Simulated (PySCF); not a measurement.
Isomers of C2H7BBrN, mass 134.985 u with the commonest isotopes. Computed with PBE0-D3(BJ)/def2-SVP geometry optimisation, gas phase in PySCF 2.14.0. One conformer each, none proved a minimum here; rigid rotors.

Problem. Order these by dipole moment, smallest first.
A. `[CH2:1]=[CH:2][B@@H-:3]([NH3+:4])[Br:5]` with C1–C2–B3–N4 117°
B. `CN(C)BBr`
C. `[CH3:1][CH2:2][B:3]([NH2:4])[Br:5]` with C1–C2–B3–N4 0°

Solution. C (2.82 D), B (3.03 D), A (6.19 D).

Problem. Order these by rotational constant A, smallest first.
A. `CN(C)BBr`
B. `[CH3:1][CH2:2][B:3]([NH2:4])[Br:5]` with C1–C2–B3–N4 0°
C. `[CH2:1]=[CH:2][B@@H-:3]([NH3+:4])[Br:5]` with C1–C2–B3–N4 117°

Solution. C (4926 MHz), B (7128 MHz), A (8913 MHz).

Problem. Order these by rotational constant B, smallest first.
A. `[CH2:1]=[CH:2][B@@H-:3]([NH3+:4])[Br:5]` with C1–C2–B3–N4 117°
B. `[CH3:1][CH2:2][B:3]([NH2:4])[Br:5]` with C1–C2–B3–N4 0°
C. `CN(C)BBr`

Solution. C (1421 MHz), B (1458 MHz), A (1665 MHz).

| SMILES | point group | Ia (u·Å²) | Ib (u·Å²) | Ic (u·Å²) | κ | μa (D) | μb (D) | μc (D) |
| --- | --- | --- | --- | --- | --- | --- | --- | --- |
| C=C[B@@H-]([NH3+])Br | C1 | 102.59 | 303.55 | 381.65 | -0.81 | 2.08 | 5.71 | 1.20 |
| CCB(N)Br | Cs | 70.90 | 346.69 | 411.36 | -0.92 | 2.22 | 1.75 | 0.01 |
| CN(C)BBr | Cs | 56.70 | 355.71 | 406.01 | -0.95 | 2.95 | 0.67 | 0.00 |

Timing: 3 timed runs behind this (PBE0-D3(BJ)/def2-SVP geometry optimisation; inputs of 12 atoms) took 18 to 62 s of wall time each, on one thread of various Arm Neoverse and Intel Xeon processors. The hosts were shared, so the times are rough.
